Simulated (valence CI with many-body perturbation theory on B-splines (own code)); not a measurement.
Ladder of approximations for Cm65+

Calculated by configuration interaction combined with many-body perturbation theory (CI+MBPT): three valence electrons over a frozen Dirac-Fock core [Ar] 3d10, a basis of 11 s, 11 p, 9 d, 7 f, 5 g, 2 h, 1 i functions for each j, with the one-electron correlation potential Σ1 (screened to all orders), the two-electron term Σ2, the three-electron term Σ3, Breit, model QED; selected single and double excitations, second order for the rest (own B-spline code, finite nucleus).

No measured spectrum was set against this ion. As an estimate, large intervals hold to a few tenths of a per cent, small ones and those within an open d or f shell to about a per cent.

Each rung adds one term. CI alone is the Dirac-Coulomb CI over the frozen core; QED comes last and gives the full result, which names the levels. Energies are above (4s^2 4p1/2) J=1/2 on the same rung, in Ry.

Levels are named by their leading jj configuration (3d3/2^4 stands for four electrons in 3d with j = 3/2), which in mixed levels can hold well under half, so a name can repeat and another be missing. Letters in brackets count levels of one name in rising energy.

```tsv
Level	CI alone	Σ1	Σ2	Σ3	Breit	QED	Full
(4s 4p1/2^2) J=1/2	11.812	-0.0154	-0.0033	+0.0006	+0.2347	-0.2623	11.766
(4s^2 4p3/2) J=3/2	29.579	+0.0406	+0.0176	+0.0002	-0.3152	+0.0116	29.333
(4s 4p1/2 4p3/2) J=3/2 [a]	39.810	+0.0250	+0.0585	+0.0019	-0.0849	-0.2486	39.561
(4s 4p1/2 4p3/2) J=5/2	40.796	+0.0251	+0.0332	+0.0013	-0.1021	-0.2479	40.506
(4s 4p1/2 4p3/2) J=3/2 [b]	42.061	+0.0247	-0.0090	+0.0006	-0.1015	-0.2412	41.735
(4s 4p1/2 4p3/2) J=1/2	42.274	+0.0254	-0.0408	+0.0005	-0.0843	-0.2493	41.925
(4s^2 4d3/2) J=3/2	47.721	+0.0129	-0.0595	+0.0002	-0.3450	-0.0662	47.263
(4s^2 4d5/2) J=5/2	53.493	+0.0278	-0.0413	+0.0004	-0.4544	-0.0455	52.979
(4p1/2^2 4p3/2) J=3/2	53.806	+0.0093	-0.0229	+0.0014	+0.1291	-0.4994	53.424
(4s 4p1/2 4d3/2) J=3/2 [a]	56.987	-0.0035	+0.0412	+0.0025	-0.1195	-0.3202	56.587
(4s 4p1/2 4d3/2) J=5/2	57.921	-0.0034	+0.0207	+0.0018	-0.1373	-0.3178	57.485
(4s 4p1/2 4d3/2) J=1/2	59.361	-0.0032	-0.0522	+0.0007	-0.1193	-0.3178	58.869
(4s 4p1/2 4d3/2) J=3/2 [b]	59.632	-0.0025	-0.0547	+0.0003	-0.1199	-0.3225	59.133
(4s 4p1/2 4d5/2) J=5/2 [a]	63.861	+0.0120	-0.0002	+0.0017	-0.2241	-0.3039	63.346
(4s 4p1/2 4d5/2) J=7/2	64.617	+0.0125	-0.0162	+0.0018	-0.2475	-0.3018	64.066
(4s 4p1/2 4d5/2) J=5/2 [b]	65.243	+0.0122	-0.0264	0.0000	-0.2309	-0.3045	64.694
(4s 4p1/2 4d5/2) J=3/2	65.422	+0.0122	-0.0472	+0.0005	-0.2134	-0.3089	64.865
(4s 4p3/2^2) J=5/2	69.943	+0.0656	+0.0542	+0.0013	-0.4086	-0.2361	69.419
(4p1/2^2 4d3/2) J=3/2	70.595	-0.0187	-0.0183	+0.0016	+0.1118	-0.5778	70.094
```

The middle columns are the shifts that each term adds.

Q: How does the ionisation energy move along the ladder, and which term matters most?

A: CI alone 4890.8, + Σ1 4893.2, + Σ2 4893.3, + Σ3 4893.3, + Breit 4884.6, + QED 4884.1 eV. The largest step is Breit, -8.7 eV. NIST lists 4880 ± 30 eV (theoretical).

The calculation behind this took 1.9 min on one thread of AMD EPYC 7B13 (Zen 3). The host was shared with other jobs, which can slow a run.
